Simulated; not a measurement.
The same molecule with X = Mg, Zn, Cd. PBE0-D4/def2-TZVP geometries, multiplicity 1. Each molecule was computed in one conformer, which needn't be the lowest.

Elements past krypton have def2 core potentials. Scalar relativity is left out up to krypton.

```json
{"X": "Mg", "molecule": "`C[S][Mg][S]C`", "mean X–S bond length / Å": "2.285", "HOMO–LUMO gap (ωB97M-V/def2-TZVPP) / eV": "8.87", "LUMO energy (B3LYP/def2-TZVPP) / eV": "-1.47", "HOMO–LUMO gap (PBE/def2-TZVPP) / eV": "3.50"}
{"X": "Cd", "molecule": "`C[S][Cd][S]C`", "mean X–S bond length / Å": "2.337", "HOMO–LUMO gap (ωB97M-V/def2-TZVPP) / eV": "9.29", "LUMO energy (B3LYP/def2-TZVPP) / eV": "-1.42", "HOMO–LUMO gap (PBE/def2-TZVPP) / eV": "3.54"}
```

(1) Give the row for X = Zn, `C[S][Zn][S]C`. (Best estimate.)

## Answers

(1) The calculation gave: 
| X | molecule | mean X–S bond length / Å | HOMO–LUMO gap (ωB97M-V/def2-TZVPP) / eV | LUMO energy (B3LYP/def2-TZVPP) / eV | HOMO–LUMO gap (PBE/def2-TZVPP) / eV |
| --- | --- | --- | --- | --- | --- |
| Zn | `C[S][Zn][S]C` | 2.161 | 9.73 | -1.03 | 4.05 |

From Mg to Cd the mean X–S bond length isn't monotonic: highest at Cd, lowest at Zn; the HOMO–LUMO gap (ωB97M-V/def2-TZVPP) isn't monotonic: highest at Zn, lowest at Mg; the LUMO energy (B3LYP/def2-TZVPP) isn't monotonic: highest at Zn, lowest at Mg; the HOMO–LUMO gap (PBE/def2-TZVPP) isn't monotonic: highest at Zn, lowest at Mg. Bonds lengthen as the atom grows down the group.

B3LYP here is the variant with VWN-RPA as its local correlation; programs differ in this.

Positive LUMOs are unbound, so they and the gaps depend on the basis.

Wall-clock times of runs on species here (11 atoms): wB97M-V/def2-TZVPP single point (3 runs), 6.5 to 8 s each on 2 to 4 threads, plus one NVIDIA H100 GPU for 2 of the runs; PBE0-D4/def2-TZVP vibrational analysis (2 runs), 90 to 94 s each on 2 to 4 threads, plus one NVIDIA H100 GPU for one of the runs. They ran on AMD EPYC 7R13 or Intel Xeon 6975P-C. The hosts and some GPUs were shared with other jobs. The program was a development build.
